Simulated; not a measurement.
Reactions of B2H8SiSn, SMILES `B[B]([SiH3])[SnH3]`.

Calculated with an electronic-structure code (gas phase, PBE0-D4/def2-TZVP geometries, no zero-point term in ΔE). CCSD(T)/CBS adds triple-zeta CCSD(T) − MP2 to the extrapolated MP2 energy (def2 sets, frozen cores). This one scheme is used for every species. Functionals use def2-TZVPP. def2 core potentials past Kr. For I, Sn outer-core shells are correlated without core-valence functions, which leaves a few kJ/mol of doubt a bond. Each species was taken in one conformer, which may not be the lowest. Close contacts that the SMILES don't draw, and that count in the energies: Sn···O 2.65 Å in `CC(=O)[O][SnH3]`.

| reaction | CCSD(T)/CBS(def2) (kJ/mol) |
| --- | --- |
| `B[B]([SiH3])[SnH3]` + `CC(=O)O` → `CC(=O)[O][SnH3]` + `BB[SiH3]` | -19 |
| `B[B]([SiH3])[SnH3]` + HI → `[SnH3][I]` + `BB[SiH3]` | -86 |
| `B[B]([SiH3])[SnH3]` + H₂O → `[OH][SnH3]` + `BB[SiH3]` | ? |
| `B[B]([SiH3])[SnH3]` + `B[SiH2]Cl` → `B[SiH](Cl)[SnH3]` + `BB[SiH3]` | -5 |
| `B[B]([SiH3])[SnH3]` + CH₃OH → `C[O][SnH3]` + `BB[SiH3]` | 16 |

Task: Fill in the missing values. (Best estimate.)

Result: Computed: `B[B]([SiH3])[SnH3]` + H₂O → `[OH][SnH3]` + `BB[SiH3]`: +18.8 kJ/mol.

Largest T1 diagnostic: 0.016, for `CC(=O)[O][SnH3]`.

Wall-clock times of runs on species here (2 to 12 atoms): PBE0-D4/def2-TZVPP single point (12 runs), 0.2 to 4.5 s each; PBE0-D4/def2-TZVP vibrational analysis (12 runs), 0.8 s to 4 min each. They ran on 2 to 4 threads of various Arm Neoverse and Intel Xeon processors (where recorded). Some hosts were shared, and the program was a development build.
